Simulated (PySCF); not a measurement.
This PySCF input asks for the NMR shieldings of `[GeH2]1[C]([SiH2][SiH3])=CC[CH2]1`, C$_{4}$H$_{12}$GeSi$_{2}$; the geometry comes from GFN2-xTB.

```python
import basis_set_exchange as bse
import numpy as np
from pyscf import gto, dft
from pyscf.prop import nmr

atoms = """
Si    3.285045    0.433278   -0.041818
Si    1.701821   -1.135000    0.570474
C    -0.013759   -0.485318    0.170324
C    -0.853022   -1.036229   -0.705126
C    -2.187312   -0.419416   -1.017570
C    -2.555297    0.672209   -0.003900
Ge   -0.846451    1.125239    0.901982
H     3.218753    0.785191   -1.464764
H     3.138137    1.688920    0.702138
H     4.652209   -0.037278    0.198482
H     1.716485   -1.425639    2.014658
H     1.850550   -2.430189   -0.114010
H    -0.606250   -1.935944   -1.256676
H    -2.953206   -1.198708   -1.051494
H    -2.128169    0.005286   -2.024658
H    -3.048415    1.510487   -0.491554
H    -3.254524    0.273217    0.731807
H    -0.195280    2.417585    0.467452
H    -0.931119    1.201558    2.406792
"""
names = dict.fromkeys(["Si", "C", "Ge", "H"], "pcSseg-1")
basis = {el: gto.basis.parse(bse.get_basis(n, elements=[el], fmt="nwchem")) for el, n in names.items()}
mol = gto.M(atom=atoms, basis=basis, charge=0, verbose=0)
mf = dft.RKS(mol, xc="PBE0")
mf.grids.level = 2
mf.grids.alignment = dft.numint.BLKSIZE   # the property module wants whole blocks of grid points
mf.conv_tol = 1e-9
mf.kernel()

calc = nmr.RKS(mf)   # GIAO
C = mf.mo_coeff
Co = C[:, mf.mo_occ > 0]
resp = mf.gen_response(singlet=True, hermi=2)
def vind(x):   # induced exchange potential for any number of trial vectors
    d = np.einsum("pi,xij,qj->xpq", C, 2 * x.reshape(-1, C.shape[1], Co.shape[1]), Co, optimize=True)
    return np.einsum("xpq,pi,qj->xij", resp(d - d.transpose(0, 2, 1)), C, Co, optimize=True).ravel()
mo1, _ = nmr.rhf.solve_mo1(calc, with_cphf=vind)
sigma = calc.kernel(mo1)
for i, s in enumerate(sigma):   # ppm
    w = np.linalg.eigvalsh((s + s.T) / 2)
    print("%2d %-2s iso %8.1f  s11 %8.1f  s22 %8.1f  s33 %8.1f" % (i, mol.atom_pure_symbol(i), w.mean(), *w))
```

Task: What does it print?

Result: 
```
 0 Si iso    468.0  s11    455.4  s22    468.4  s33    480.2
 1 Si iso    422.8  s11    382.3  s22    414.3  s33    471.9
 2 C  iso     51.8  s11    -44.4  s22     26.0  s33    173.8
 3 C  iso     16.2  s11    -96.5  s22     22.9  s33    122.2
 4 C  iso    144.9  s11    120.2  s22    145.1  s33    169.5
 5 C  iso    178.1  s11    158.2  s22    178.6  s33    197.7
 6 Ge iso   1413.7  s11   1223.2  s22   1438.2  s33   1579.7
 7 H  iso     28.4  s11     25.0  s22     26.7  s33     33.4
 8 H  iso     28.2  s11     24.3  s22     27.4  s33     32.8
 9 H  iso     28.3  s11     24.9  s22     25.4  s33     34.7
10 H  iso     27.1  s11     23.7  s22     25.7  s33     32.0
11 H  iso     27.1  s11     23.3  s22     25.9  s33     32.3
12 H  iso     24.4  s11     22.1  s22     23.4  s33     27.6
13 H  iso     28.8  s11     23.1  s22     27.6  s33     35.7
14 H  iso     29.1  s11     24.3  s22     27.4  s33     35.7
15 H  iso     30.4  s11     24.9  s22     27.7  s33     38.6
16 H  iso     30.6  s11     24.4  s22     28.1  s33     39.3
17 H  iso     27.0  s11     20.1  s22     22.8  s33     38.1
18 H  iso     27.0  s11     20.2  s22     22.1  s33     38.6
```

These numbers come from an equivalent density-fitted implementation of the same equations, which agrees with the script to about 0.01 ppm for H and up to a few tenths of a ppm for heavy atoms, so last digits may differ.

Relativistic effects, spin–orbit coupling among them, are left out; they matter for Ge and for the light atoms bonded to it.

Size and cost of the density-fitted run: 217 basis functions, 44 s wall time on 1 thread of an Arm Neoverse V1, shared host; peak memory 1 GiB.
